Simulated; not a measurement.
A geometry optimisation was started from the structure below. Si(Me)(OEt)3, multiplicity 1.

```xyz
29

C     -2.4918    -2.9076     0.9324
C     -2.2312    -1.4714     0.5136
O     -0.9026    -1.3338     0.0857
Si    -0.1732    -0.1138    -0.6626
C     -0.6816     0.1938    -2.4694
O     -0.4487     1.2122     0.2918
C      0.0521     2.4988     0.1462
C     -0.3934     3.3840     1.2919
O      1.4203    -0.4494    -0.8028
C      2.2258    -0.8844     0.2502
C      3.6941    -0.7299    -0.2695
H     -1.7479    -3.1794     1.7789
H     -3.4826    -2.9997     1.3410
H     -2.3129    -3.5638     0.1161
H     -2.9202    -1.2069    -0.2708
H     -2.4591    -0.7869     1.3754
H     -0.2200     1.0097    -2.8950
H     -0.5992    -0.7064    -3.0708
H     -1.8070     0.3992    -2.4997
H      1.1652     2.4348     0.1304
H     -0.2848     2.9445    -0.7643
H      0.0306     4.3550     1.2449
H     -1.4928     3.4364     1.3509
H     -0.0828     2.9506     2.2440
H      2.0454    -0.3095     1.1643
H      2.0247    -1.9686     0.4728
H      3.8253    -1.3402    -1.1364
H      4.3533    -1.1538     0.5220
H      3.8949     0.2865    -0.4114
```
Charge 0, spin multiplicity 1.

Level of theory: PBE0/def2-SVP, unrestricted.

After 29 energy evaluations the energy has fallen by 15.3 kcal/mol and the intended bonds are there, in a shape that is tetrahedral. The end point (C1): very flat minimum (lowest mode 14 cm⁻¹; its symmetry is not resolved).

Final geometry:
Bonds (Å): C1–C2 1.512, C1–H12 1.100, C1–H13 1.101, C1–H14 1.100, C2–O3 1.408, C2–H15 1.107, C2–H16 1.105, O3–Si4 1.652, Si4–C5 1.854, Si4–O6 1.664, Si4–O9 1.652, C5–H17 1.101, C5–H18 1.100, C5–H19 1.101, O6–C7 1.407, C7–C8 1.511, C7–H20 1.107, C7–H21 1.108, C8–H22 1.101, C8–H23 1.100, C8–H24 1.100, O9–C10 1.411, C10–C11 1.511, C10–H25 1.106, C10–H26 1.105, C11–H27 1.100, C11–H28 1.101, C11–H29 1.100; angles (°): C2–C1–H12 110.6, C2–C1–H13 110.7, C2–C1–H14 110.6, H12–C1–H13 108.4, H12–C1–H14 108.0, H13–C1–H14 108.4, C1–C2–O3 109.7, C1–C2–H15 109.7, C1–C2–H16 110.4, O3–C2–H15 109.7, O3–C2–H16 110.2, H15–C2–H16 107.0, C2–O3–Si4 127.7, O3–Si4–C5 114.0, O3–Si4–O6 104.8, O3–Si4–O9 107.4, C5–Si4–O6 112.0, C5–Si4–O9 106.8, O6–Si4–O9 111.9, Si4–C5–H17 111.2, Si4–C5–H18 110.3, Si4–C5–H19 111.0, H17–C5–H18 107.8, H17–C5–H19 108.2, H18–C5–H19 108.3, Si4–O6–C7 125.8, O6–C7–C8 109.7, O6–C7–H20 110.4, O6–C7–H21 110.4, C8–C7–H20 109.9, C8–C7–H21 109.8, H20–C7–H21 106.6, C7–C8–H22 110.8, C7–C8–H23 110.5, C7–C8–H24 110.5, H22–C8–H23 108.5, H22–C8–H24 108.5, H23–C8–H24 108.0, Si4–O9–C10 125.2, O9–C10–C11 109.5 (the first ones only).

No other multiplicity that converged ends lower. At the end point <S²> = 0.00. Bonds are judged by distance (1.2 times the sum of covalent radii, 1.32 for bridging hydrogen, 1.5 where pieces are held stiffly; atoms across a flat four-ring of two O, N, S or halogen bridges, and doubly bridged s-block atoms, are not joined).
